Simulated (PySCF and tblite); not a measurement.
The numbers below are computed, except where a source is named.
## Conformers and averaged properties: C₆H₆O₃, numbered as in [CH3:1][O:2][C:3](=[O:4])[c:5]1[cH:6][cH:7][cH:8][o:9]1

The ensemble was built from 90 distance-geometry starts (ETKDG and KDG, MMFF94s, GFN2-xTB) and rests on PBE0-D3(BJ)/def2-SVP geometries. Free energies are PBE0-D3(BJ)/def2-SVPD (IEF-PCM, chloroform) single points with GFN2-xTB rigid-rotor and vibrational terms (modes under about 100 cm⁻¹ blended into free rotors). Symmetry numbers and mirror images are counted. Conformers within 3 kcal/mol (GFN2-xTB free energy) were kept, 8 at most. GIAO shieldings: PBE0/pcSseg-1 (IEF-PCM, chloroform). Couplings: B3LYP/pcSseg-1 with pcJ-1 on H (gas phase; spin-dipole term only for pairs with B, N, F, Si or P). Couplings are for ¹H. Shifts are against TMS (¹H), TMS (¹³C) at the same level. Run with PySCF (density fitting) and tblite.

Torsions listed: C1–O2–C3–O4, O2–C3–C5–O9.

```tsv
conformer	shape	symmetry	E(GFN2) kcal/mol	E(DFT) kcal/mol	G(298.15 K) kcal/mol	weight %	dipole D
1	0°, 180°	Cs	0.85	0.00	0.00	54.7	3.57
2	-1°, 0°	Cs	0.00	0.12	0.11	45.3	2.43
```

Weights (%) against temperature:

```tsv
T (K)	1	2	S(mix) cal/mol/K
150	59.8	40.2	1.34
200	57.2	42.8	1.36
250	55.6	44.4	1.36
298.15	54.7	45.3	1.37
400	53.4	46.6	1.37
```

Averaged shifts at 298.15 K. ¹H: 7.71 (H8, 1H), 7.56 (H6, 1H), 6.87 (H7, 1H), 3.89 (H1, 3H) ppm. ¹³C: 164.1 (C3), 153.0 (C8), 148.7 (C5), 126.9 (C6), 118.6 (C7), 52.7 (C1) ppm.

Averaged couplings (Hz): ²J(H1,H1) -11.9, ³J(H6,H7) 3.9, ³J(H7,H8) 2.0.

Coordinates of conformer 1 (Å):

```xyz
15

C     3.031   -0.020    0.134
O     1.731   -0.544    0.325
C     0.825    0.322    0.799
O     1.062    1.472    1.062
C    -0.479   -0.331    0.946
C    -0.914   -1.608    0.699
C    -2.293   -1.625    1.046
C    -2.582   -0.358    1.474
O    -1.496    0.423    1.416
H     3.016    0.817   -0.580
H     3.452    0.346    1.082
H     3.640   -0.843   -0.259
H    -0.303   -2.422    0.316
H    -2.984   -2.463    0.987
H    -3.492    0.112    1.837
```

Coordinates of conformer 2 (Å):

```xyz
15

C    -3.061    0.151    0.235
O    -1.747    0.574    0.548
C    -0.828   -0.393    0.597
O    -1.060   -1.561    0.406
C     0.509    0.119    0.908
C     1.691   -0.561    1.045
C     2.675    0.421    1.342
C     2.011    1.617    1.361
O     0.708    1.443    1.101
H    -3.676    1.058    0.200
H    -3.086   -0.363   -0.738
H    -3.444   -0.541    1.000
H     1.813   -1.636    0.940
H     3.737    0.267    1.519
H     2.332    2.640    1.540
```

Shifts are unscaled: against experiment ¹³C can be off by 15 ppm or more and ¹H by 0.8 ppm.

Search and properties took 2.2 min on 1 thread of Arm Neoverse V2, shared host (rough), launched as `OMP_NUM_THREADS=1 python ens_run.py task.json out`.
